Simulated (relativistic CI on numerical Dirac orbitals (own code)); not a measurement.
Line list: Electric-dipole lines, Og⁷⁺

Computed by Dirac-Coulomb-Breit CI, KLI orbitals optimised for each configuration, a model potential for QED, unscaled Slater integrals (own radial code, finite nucleus).

CI space (outside the closed core [Rn] 5f14): 6d10.7s, 6d9.7s2, 6d10.7p, 6d10.7d, 6d9.7s.6f, 6d9.7s.7p, 6d10.7f, 6d10.6f, 6d10.7g, 6d10.8s, 6d9.7s.6g. Double excitations out of closed p, d and f shells are left out; levels of such configurations are missing from the list, as are those of other unlisted configurations, and high levels can miss mixing partners.

```csv
λ vac (Å),Lower,Upper,A (s⁻¹),gf,Branching (%)
170.56,6d10.7s 2S_1/2 [1],6d9.7s.6f 2P°_1/2 [74],1.46e+12,1.28e+01,n/a
170.87,6d10.7s 2S_1/2 [1],6d9.7s.6f 2P°_3/2 [73],1.43e+12,2.51e+01,n/a
212.37,6d10.7s 2S_1/2 [1],6d9.7s.6f 4D°_3/2 [56],4.36e+10,1.18e+00,n/a
214.55,6d10.7s 2S_1/2 [1],6d9.7s.6f 4D°_1/2 [55],5.22e+10,7.20e-01,n/a
280.08,6d10.7s 2S_1/2 [1],6d9.7s.7p 2P°_3/2 [21],1.63e+10,7.65e-01,26.9
291.01,6d10.7s 2S_1/2 [1],6d9.7s.7p 2P°_1/2 [18],2.48e+10,6.30e-01,99.5
294.25,6d10.7s 2S_1/2 [1],6d9.7s.7p 4P°_3/2 [17],1.31e+10,6.81e-01,91.6
328.37,6d9.7s2 2D_5/2 [2],6d9.7s.7p 2F°_7/2 [27],2.74e+09,3.54e-01,100.0
357.94,6d10.7p 2P°_1/2 [3],6d10.7d 2D_3/2 [28],3.22e+10,2.48e+00,93.2
364.89,6d9.7s2 2D_5/2 [2],6d10.6f 2F°_7/2 [23],2.35e+10,3.76e+00,n/a
365.79,6d9.7s2 2D_3/2 [4],6d9.7s.7p 2D°_3/2 [34],4.99e+10,4.01e+00,97.2
366.83,6d9.7s2 2D_5/2 [2],6d9.7s.7p 2D°_5/2 [22],4.82e+10,5.83e+00,99.6
370.58,6d10.7s 2S_1/2 [1],6d9.7s.7p 2P°_3/2 [13],1.14e+10,9.39e-01,89.4
371.46,6d9.7s2 2D_3/2 [4],6d9.7s.7p 2F°_5/2 [32],4.42e+10,5.48e+00,98.0
376.20,6d9.7s2 2D_5/2 [2],6d9.7s.7p 2P°_3/2 [21],4.42e+10,3.75e+00,73.1
376.76,6d9.7s2 2D_3/2 [4],6d9.7s.7p 2P°_1/2 [30],4.40e+10,1.87e+00,92.2
387.49,6d9.7s2 2D_5/2 [2],6d10.6f 2F°_7/2 [19],2.18e+10,3.92e+00,n/a
393.00,6d10.7s 2S_1/2 [1],6d10.7p 2P°_3/2 [10],1.03e+10,9.51e-01,99.7
402.98,6d9.7s2 2D_3/2 [4],6d9.7s.7p 4D°_5/2 [26],3.12e+09,4.55e-01,90.2
405.78,6d9.7s2 2D_5/2 [2],6d9.7s.7p 2D°_5/2 [15],3.06e+09,4.54e-01,97.3
634.03,6d10.7p 2P°_3/2 [10],6d10.7d 2D_5/2 [31],1.30e+10,4.70e+00,85.2
642.41,6d10.7p 2P°_3/2 [10],6d10.8s 2S_1/2 [29],1.18e+10,1.46e+00,54.2
646.95,6d10.7d 2D_3/2 [28],6d10.7f 2F°_5/2 [71],1.24e+10,4.66e+00,n/a
697.80,6d10.7d 2D_5/2 [31],6d10.7f 2F°_7/2 [72],1.24e+10,7.26e+00,n/a
809.52,6d9.7s2 2D_3/2 [4],6d9.7s.7p 2P°_3/2 [13],1.14e+09,4.46e-01,8.9
850.64,6d9.7s2 2D_5/2 [2],6d9.7s.7p 2P°_3/2 [8],1.53e+09,6.63e-01,87.4
853.79,6d9.7s2 2D_5/2 [2],6d9.7s.7p 2F°_5/2 [7],1.10e+09,7.24e-01,99.7
855.14,6d9.7s2 2D_3/2 [4],6d9.7s.7p 2F°_5/2 [11],1.43e+09,9.39e-01,94.6
886.92,6d9.7s2 2D_5/2 [2],6d9.7s.7p 4F°_7/2 [6],1.32e+09,1.24e+00,100.0
2307.3,6d10.6f 2F°_5/2 [20],6d10.7d 2D_3/2 [28],2.61e+08,8.34e-01,0.8
```

Terms are leading LS components. Brackets give the number of a level in order of energy, since labels repeat. The list gives strong lines, with weight on those to low levels, without lines whose two gauges differ by over a factor of 2.5. Levels whose partners in the same complex of configurations lie outside the list can be far off, and so can their lines. Rates are taken at the computed energies, electric ones in the length gauge.

At this charge configurations can still be misplaced by up to about 7 % of their energy. Levels and lines within the n = 5 or 6 shells can be off by up to 10 % or somewhat more, and those that change n by about 2 %, since core polarisation is missing.

LS names give the leading component of a level, which can be under half, so a name can repeat, a term be missing and a line seem to break the LS rules.

Cost: the run behind this needed 2.5 s on one thread of Arm Neoverse N1. The host was shared with other jobs.
